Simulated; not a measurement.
Reactions of CH4BClN2 (`N=CNBCl`).

Calculated with an electronic-structure code (gas phase, PBE0-D4/def2-TZVP geometries, no zero-point term in ΔE). CCSD(T)/CBS adds triple-zeta CCSD(T) − MP2 to the extrapolated MP2 energy (def2 sets, frozen cores). This one scheme is used for every species, atoms too. DFT in def2-TZVPP. B3LYP here is the variant with VWN-RPA as its local correlation; programs differ in this. No spin–orbit coupling; open shells (•) take unrestricted orbitals. Spin–orbit coupling would lower the free atoms: a little for B, C, Cl. For Ga outer-core shells are correlated without core-valence functions, so the limit isn't a true one: a few kJ/mol of doubt a bond, and 10 to 20 or more in all where bonds break to atoms. Scalar relativity is left out up to krypton. One conformer a species, not always the lowest.

```tsv
reaction	CCSD/CBS(def2) (kJ/mol)	B3LYP-D4 (kJ/mol)	HF/CBS(def2) (kJ/mol)
`N=CNBCl` + CH₃SH → `N=CCS` + `NBCl`	-17	-9	-13
`N=CNBCl` → `N=C(Cl)BN`	65	61	82
`N=CNBCl` + `CCC=O` → `O=CCBCl` + `CNC=N`	125	122	125
`N=CNBCl` + `CO[SiH2][SiH3]` → `[SiH3][SiH2]OBCl` + `CNC=N`	-61	-60	-61
`N=CNBCl` → B• + C• + Cl• + 4 H• + 2 N•	3407	3520	2428
`N=CNBCl` → `N=C(N)BCl`	100	99	108
`N=CNBCl` + `C=C(C)B(C)F` → `CB(F)BCl` + `C=C(C)NC=N`	191	183	192
`N=CNBCl` + `BC(=C)C` → `BBCl` + `C=C(C)NC=N`	178	171	180
`N=CNBCl` + `[NH2][GaH2]` → `N=[CH][GaH][NH2]` + `NBCl`	-21	-10	-9
```

Q: Give the CCSD(T)/CBS values in the same order. (Best estimate.)

A: The calculation gave: -17, 61, 125, -61, 3477, 98, 191, 178, -21 kJ/mol.

Largest T1 diagnostic: 0.014, for `[NH2][GaH2]`.

Wall-clock times of runs on species here (6 to 14 atoms): PBE0-D4/def2-TZVPP single point (18 runs), 0.35 to 4.8 s each on 2 to 4 threads; PBE0-D4/def2-TZVP vibrational analysis (16 runs), 7.5 s to 4.3 min each on 2 to 4 threads, plus one NVIDIA H100 GPU for one of the runs. They ran on various AMD EPYC, Arm Neoverse and Intel Xeon processors (where recorded). Some hosts and some GPUs were shared with other jobs. The program was a development build.
